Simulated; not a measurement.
`COB(S)O[SiH3]` + `BN[SiH2]Cl` → `BN([SiH3])[SiH2]Cl` + `COB(O)S`  (ligand exchange at the Si–O bond)

Calculated with an electronic-structure code (gas phase, PBE0-D4/def2-TZVP geometries, no zero-point term in ΔE). CBS: MP2 limit from def2 TZ/QZ plus the TZ coupled-cluster correction, frozen cores. This one scheme is used for every species. DFT in def2-TZVPP. Each species was taken in one conformer, which may not be the lowest.

| level | ΔE (kcal/mol) |
| --- | --- |
| ωB97X-V | 11.1 |
| PBE0 | 11.0 |
| HF/def2-TZVPP | 14.9 |
| CCSD(T)/def2-TZVPP | 10.7 |
| HF/def2-QZVPP | 15.0 |
| SCS-MP2/def2-QZVPP | 11.3 |
| MP2/CBS(def2) | 10.3 |
| CCSD/CBS(def2) | 11.3 |

Task: What does CCSD(T)/CBS give? (An estimate is asked.)

Result: The calculation gave: +10.7 kcal/mol. The listed levels differ from it by 0.4, 0.3, 4.2, 0.0, 4.3, 0.6, -0.4, 0.6 kcal/mol.

Largest T1 diagnostic among the species: 0.012.

The D4 term adds −1.5 kcal/mol with B3LYP and −0.8 kcal/mol with PBE0; it sums over pairs of atoms, weighted by their polarisabilities, and B3LYP, whose exchange is more repulsive, gets the larger term. In def2-TZVPP, CCSD(T) changes the Hartree–Fock value by −4.2 kcal/mol (the triples alone add −0.6 kcal/mol) and MP2 changes it by −4.6 kcal/mol.

B3LYP here is the variant with VWN-RPA as its local correlation; programs differ in this.

CCSD(T)/CBS has its own doubt, a few kJ/mol and more with outer-core shells, so smaller differences from it don't rank the levels.

Wall-clock times of runs on species here (9 to 13 atoms): PBE0-D4/def2-TZVPP single point (4 runs), 1.8 to 4.3 s each on 2 to 4 threads, plus one NVIDIA H100 GPU for one of the runs; PBE0-D4/def2-TZVP vibrational analysis (2 runs), 60 s to 2.8 min each on 2 to 4 threads. They ran on AMD EPYC 7R13 or Arm Neoverse V2 (where recorded). Some hosts and some GPUs were shared, and the program was a development build.
